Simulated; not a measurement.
An input meant for GaMe2(nacnacH) (C5H11GaN2) (charge 0, singlet; atoms displaced at random, 0.08 Å in each coordinate).

```yaml
crystal:
  periodic: [false, false, false]
  atoms:
    - {symbol: C, position_ang: [0.377899, -0.017935, 2.432872]}
    - {symbol: C, position_ang: [2.368758, 0.151802, -0.351829]}
    - {symbol: C, position_ang: [-1.527198, 1.243729, -1.117559]}
    - {symbol: C, position_ang: [-2.074616, 0.056996, -1.449666]}
    - {symbol: C, position_ang: [-1.633463, -1.373287, -1.034146]}
    - {symbol: Ga, position_ang: [0.533010, -0.048775, 0.555797]}
    - {symbol: N, position_ang: [-0.332836, 1.479699, -0.497395]}
    - {symbol: N, position_ang: [-0.455741, -1.324314, -0.308568]}
    - {symbol: H, position_ang: [-0.509884, -0.067743, 2.759799]}
    - {symbol: H, position_ang: [0.939964, 0.878041, 2.854142]}
    - {symbol: H, position_ang: [0.723902, -0.951837, 2.931763]}
    - {symbol: H, position_ang: [2.388767, -0.024581, -1.473102]}
    - {symbol: H, position_ang: [2.969593, -0.772849, -0.154515]}
    - {symbol: H, position_ang: [3.122341, 0.913622, -0.079386]}
    - {symbol: H, position_ang: [-0.258617, 2.429582, -0.183523]}
    - {symbol: H, position_ang: [-2.079645, 2.231689, -1.309019]}
    - {symbol: H, position_ang: [-2.930288, -0.105664, -1.943909]}
    - {symbol: H, position_ang: [-2.066689, -2.096874, -1.468789]}
    - {symbol: H, position_ang: [-0.132591, -2.364924, -0.182183]}
basis:
  gaussian: {orbitals: def2-SVPD, final_grid: {core_spheres: 1, valence_spheres: 1, degree: 3}}
hamiltonian: {xc: {name: r2SCAN}}
scf: {lower_state_search: light}
output: {forces: true}
```

```sh
$ dft run in.yaml --threads 4 --pin off --events-out ev --progress --plain --max-ram 4787MiB
```

Output, abridged:

```
Functional definition: r2SCAN
  name "r2SCAN"
  cite "Furness, Kaplan, Ning, Perdew & Sun, J. Phys. Chem. Lett. 11, 8208 (2020) doi:10.1021/acs.jpclett.0c02405"
  cite "Furness, Kaplan, Ning, Perdew & Sun, J. Phys. Chem. Lett. 11, 9248 (2020) doi:10.1021/acs.jpclett.0c03077"
  parent r2scan
  parameter k0 = 0.174
  parameter k1 = 0.065
  parameter a1 = 4.9479
  exchange = r2scan_x(k0 = k0, k1 = k1, a1 = a1)
  correlation = r2scan_c
2314 factors; their error is unknown
mean field evaluation 1: about -60681.7769 eV, gradient 9.7e1 eV
mean field evaluation 2: about -60644.1956 eV, gradient 1.5e2 eV
mean field evaluation 4: about -60702.8262 eV, gradient 1.2e1 eV
mean field evaluation 8: about -60703.1493 eV, gradient 3.7e-1 eV
mean field evaluation 16: about -60864.5935 eV, gradient 7.7e1 eV
mean field evaluation 32: about -60992.3961 eV, gradient 1.1e-2 eV
mean field evaluation 64: about -60852.0156 eV, gradient 2.9e2 eV
mean field evaluation 96: about -60956.3177 eV, gradient 1.2e2 eV
a density is far from that of the atoms, so the factors are made again for it
3275 factors; integrals over basis functions are off by at most 6.8e-4 eV
mean field evaluation 128: about -60762.1305 eV, gradient 8.8e1 eV
mean field -60992.13444874 eV, -2241.4195990377 hartree, gradient 2.5e-5 eV, S^2 0.000000; 0 other end points of the search recorded, 0 dependent functions left out
the calculation of the forces begins
reference -60992.13447327 eV, -2241.4195999389 hartree; 43, 43 occupied and 223, 223 virtual orbitals, 3275 factors
Total energy: -60992.13447327 eV, -2241.4195999389 hartree
Atom 0 at     0.377899    -0.017935     2.432872 Å, force     3.170541   -42.783396    -9.193456 eV/Å
Atom 1 at     2.368758     0.151802    -0.351829 Å, force    57.425706    46.025897   -71.854442 eV/Å
Atom 2 at    -1.527198     1.243729    -1.117559 Å, force    -5.581599  -109.904506   218.159205 eV/Å
Atom 3 at    -2.074616     0.056996    -1.449666 Å, force    81.632446    94.270698  -113.092829 eV/Å
Atom 4 at    -1.633463    -1.373287    -1.034146 Å, force    64.679007   -16.961104   121.193829 eV/Å
Atom 5 at     0.533010    -0.048775     0.555797 Å, force   -47.940985    -4.143567   -18.390884 eV/Å
Atom 6 at    -0.332836     1.479699    -0.497395 Å, force   -89.959804   -46.987330    63.544331 eV/Å
Atom 7 at    -0.455741    -1.324314    -0.308568 Å, force   -83.390870    45.992354  -109.208934 eV/Å
Atom 8 at    -0.509884    -0.067743     2.759799 Å, force     1.236969    -7.571919     0.054510 eV/Å
Atom 9 at     0.939964     0.878041     2.854142 Å, force    -1.659676   -10.780694    -0.891650 eV/Å
Atom 10 at     0.723902    -0.951837     2.931763 Å, force    -2.366579    -2.956878    -8.285647 eV/Å
Atom 11 at     2.388767    -0.024581    -1.473102 Å, force     9.612734     7.137560    -5.415208 eV/Å
Atom 12 at     2.969593    -0.772849    -0.154515 Å, force    -4.126432     4.520059    -8.419302 eV/Å
Atom 13 at     3.122341     0.913622    -0.079386 Å, force    -0.178181    12.636313    -5.259333 eV/Å
Atom 14 at    -0.258617     2.429582    -0.183523 Å, force    -7.401428   -10.037008     0.822859 eV/Å
Atom 15 at    -2.079645     2.231689    -1.309019 Å, force    43.784485    49.262099  -170.536047 eV/Å
Atom 16 at    -2.930288    -0.105664    -1.943909 Å, force     2.580737     1.862290    30.275401 eV/Å
Atom 17 at    -2.066689    -2.096874    -1.468789 Å, force    14.137354     4.101782    -7.073167 eV/Å
Atom 18 at    -0.132591    -2.364924    -0.182183 Å, force   -35.654424   -13.682652    93.570762 eV/Å
Dipole moment:     4.141987     0.173864     3.985950 e Å
```

What is wrong with this run?

The integration grid is far too coarse. Self-consistency was reached. The result belongs to that input, not to the species as meant.

Cost: the run behind this (19 atoms in its input) took 82 s of wall time on 4 threads of Arm Neoverse V1. The host was shared, and the program was a development build.
